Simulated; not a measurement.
A set of 12 reactions (ligand exchange), with CCSD(T)/CBS values in kJ/mol:

```tsv
reaction	ΔE
`[NH2][Ti]([NH2])([NH2])[NH2]` + H–F → `[NH2][Ti]([NH2])([NH2])[F]` + NH₃	-111.6
`[F][Ga]([SH])[SeH]` + `CNC` → `C[N](C)[Ga]([F])[SH]` + H₂Se	59.1
`OB[Si](F)(F)Cl` + HBr → `F[Si](F)(Cl)Br` + `BO`	-107.2
`[CH3][W]([OH])(=[S])=[S]` + HCl → `[CH3][W](=[S])(=[S])[Cl]` + H₂O	-29.4
`CN(C)[SiH]` + CH₃OH → `CO[SiH]` + `CNC`	-6.5
`CB1C=C1` + HBr → `BrB1C=C1` + CH₄	-69.9
`[CH3][SnH2][C]#N` + CH₃SH → `C[S][SnH2][CH3]` + `C#N`	-26.2
`C[N](C)[In]([F])[SH]` + `CNC` → `C[N](C)[In]([SH])[N](C)C` + H–F	56.7
`[NH2][Hf]([F])([F])[Cl]` + NH₃ → `[NH2][Hf]([NH2])([F])[F]` + HCl	101.9
`[CH3][GeH2][SH]` + `C#CO` → `C#C[O][GeH2][CH3]` + H₂S	-4.0
`[SiH3][SiH]1C[Se]1` + `[OH][In]([SH])[Br]` → `[SiH3][O][In]([SH])[Br]` + `C1[SiH2][Se]1`	-91.7
`C[CH2][GeH]([F])[Cl]` + `N=C=O` → `O=C=[N][GeH]([F])[Cl]` + `CC`	-47.1
```

Gas-phase electronic energies from the program, PBE0-D4/def2-TZVP geometries. CCSD(T)/CBS is the MP2 limit (def2-TZVPP, def2-QZVPP) plus CCSD(T) − MP2 in def2-TZVPP, frozen cores. This one scheme is used for every species. Functionals use def2-TZVPP. B3LYP here is the variant with VWN-RPA as its local correlation; programs differ in this. def2 core potentials past Kr. For Br, Ga, Ge, Hf, In, Se, Sn, Ti, W outer-core shells are correlated without core-valence functions, which leaves a few kJ/mol of doubt a bond. Scalar relativity is left out up to krypton. Each species was taken in one conformer, which may not be the lowest.

Give the mean, mean absolute and largest difference (level minus CCSD(T)/CBS, kJ/mol) for: r2SCAN-D4, B3LYP-D4, B2PLYP, PBE, PBE0, B3LYP, HF/def2-TZVPP, SCS-MP2/def2-TZVPP, CCSD/def2-TZVPP, CCSD(T)/def2-TZVPP, HF/def2-QZVPP, MP2/def2-QZVPP, SCS-MP2/def2-QZVPP, MP2/CBS(def2). (An estimate is asked.)

The program gave:
| level | mean | mean absolute | largest |
| --- | --- | --- | --- |
| r2SCAN-D4 | 2.4 | 6.1 | -19.8 |
| B3LYP-D4 | 1.4 | 5.3 | 14.5 |
| B2PLYP | 0.3 | 6.0 | 19.5 |
| PBE | 7.2 | 10.4 | 29.6 |
| PBE0 | 5.8 | 8.6 | 20.5 |
| B3LYP | 3.4 | 9.5 | 32.8 |
| HF/def2-TZVPP | -0.5 | 17.2 | 40.9 |
| SCS-MP2/def2-TZVPP | -3.5 | 5.4 | -11.1 |
| CCSD/def2-TZVPP | 0.1 | 5.0 | 10.5 |
| CCSD(T)/def2-TZVPP | 0.0 | 3.2 | 8.7 |
| HF/def2-QZVPP | -1.0 | 17.8 | 42.1 |
| MP2/def2-QZVPP | -4.2 | 5.2 | -20.0 |
| SCS-MP2/def2-QZVPP | -3.5 | 4.9 | -11.5 |
| MP2/CBS(def2) | -4.0 | 5.6 | -21.7 |

The largest T1 diagnostic in the set is 0.024, for `[NH2][Ti]([NH2])([NH2])[F]` (customary mark 0.02).

CCSD(T)/CBS is a level of theory with its own doubt, and the functionals carry their triple-zeta basis error, so these figures describe this set and don't rank the functionals.

Wall-clock times of runs on species here (2 to 21 atoms): PBE0-D4/def2-TZVPP single point (42 runs), 0.15 to 8.5 s each on 2 to 4 threads, plus one NVIDIA H100 GPU for 4 of the runs; B3LYP-D4/def2-TZVPP single point (42 runs), 0.25 to 12 s each on 2 to 4 threads, plus one NVIDIA H100 GPU for 4 of the runs; PBE0-D4/def2-TZVP relaxation (42 runs), 0.6 to 93 s each on 2 to 4 threads, plus one NVIDIA H100 GPU for 8 of the runs; PBE0-D4/def2-TZVP vibrational analysis (34 runs), 0.8 s to 5.2 min each on 2 to 4 threads, plus one NVIDIA H100 GPU for 2 of the runs. They ran on various AMD EPYC, Arm Neoverse and Intel Xeon processors (where recorded). Some hosts and some GPUs were shared with other jobs. The program was a development build.
